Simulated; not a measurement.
# Ligand exchange through a proton shuttle

Start structure (Si$_{4}$H$_{12}$ClO$_{4}$F, singlet), relaxed at PBE0-D4/def2-TZVP:

| atom | x (Å) | y (Å) | z (Å) |
| --- | --- | --- | --- |
| Si1 | 0.0333 | 0.3215 | 0.4387 |
| O2 | -1.5076 | 0.0221 | 0.0073 |
| Si3 | -2.7891 | 0.9729 | -0.4541 |
| O4 | 1.0290 | -0.4055 | -0.5667 |
| Si5 | 2.4318 | -1.2337 | -0.8541 |
| O6 | 0.2284 | 1.9177 | 0.4668 |
| Si7 | 1.2832 | 3.1587 | 0.7116 |
| Cl8 | 0.2893 | -0.4318 | 2.3233 |
| H9 | -0.3773 | -3.2423 | -0.5677 |
| F10 | 0.4102 | -3.4086 | -1.0800 |
| H11 | -1.7632 | -1.8711 | 0.2043 |
| O12 | -1.6304 | -2.8241 | 0.3261 |
| H13 | -2.4307 | 1.7442 | -1.6676 |
| H14 | -3.9086 | 0.0463 | -0.7369 |
| H15 | -3.1482 | 1.8963 | 0.6486 |
| H16 | 2.6479 | -2.2593 | 0.1890 |
| H17 | 3.5342 | -0.2357 | -0.7789 |
| H18 | 2.3804 | -1.8004 | -2.2153 |
| H19 | 2.5219 | 2.9229 | -0.0699 |
| H20 | 1.6078 | 3.2517 | 2.1557 |
| H21 | 0.6158 | 4.3999 | 0.2558 |
| H22 | -1.4581 | -2.9419 | 1.2643 |

The step: Si₄H₉ClO₃ ([SiH3][O][Si]([Cl])([O][SiH3])[O][SiH3]) + H₂O + HF → Si₃H₆ClO₂F ([F][Si]([Cl])([O][SiH3])[O][SiH3]) + SiH₄O ([OH][SiH3]) + H₂O (still joined by a long Si–O bond); bonds formed: Si1–F10, O2–H11, H9–O12; bonds broken: H9–F10, H11–O12; bonds weakened to dative contacts: Si1–O2. Program: an electronic-structure code. Basis: def2-TZVPP and def2-QZVPP. Cores are frozen in the correlated methods. Extrapolation: Hartree–Fock as exp(−7.88 √X), correlation as X^−2.97. Energies below are by CCSD(T) at an estimated basis limit (MP2 extrapolated from triple and quadruple zeta, plus CCSD(T) − MP2 in triple zeta).

What are the electronic barrier and the energy of the step, from the start structure to the end structure? (Judge from chemistry; the value comes from the calculation.)

By the calculation: Barrier 81.2 kJ/mol; step energy 39.6 kJ/mol (uphill); reverse barrier, their difference, 41.6 kJ/mol. Barrier and step energy count from the start structure, the reverse barrier from the end structure.

The saddle point: One imaginary mode of 369i cm⁻¹.
```tsv
pair	start (Å)	saddle (Å)	end (Å)
Si1–F10	4.04	1.89	1.68
O2–H11	1.92	1.41	1.01
H9–O12	1.59	1.10	0.97
Si1–O2	1.63	1.71	1.79
H9–F10	0.95	1.26	1.99
H11–O12	0.97	1.06	1.55
```

Zero-point energy (harmonic, PBE0-D4): ZPE is 344.5 kJ/mol at the start and 342.4 kJ/mol at the saddle, so the barrier goes from 81.2 to 79.1 kJ/mol.

T1 diagnostic: at most 0.012.

Steps of this kind, hydrogen fluoride cutting a network bond, underlie vapour etching and the fluorination step of atomic layer etching. Here a small cluster stands in for the surface site.

Labels in which every atom is bracketed show which atoms are joined, not bond orders.

For scale, one of the runs: CCSD(T)/def2-TZVPP, 533 basis functions, launched by `dft run in.yaml --threads 11 --pin off --events-out ev --progress --plain --max-ram 166912MiB --backend cuda --devices 0, --max-vram 75GiB`. The run took 41 s on 11 CPU threads of an AMD EPYC 7R13 and one NVIDIA H100 (shared host), with 1.4 GiB of host memory at its peak.
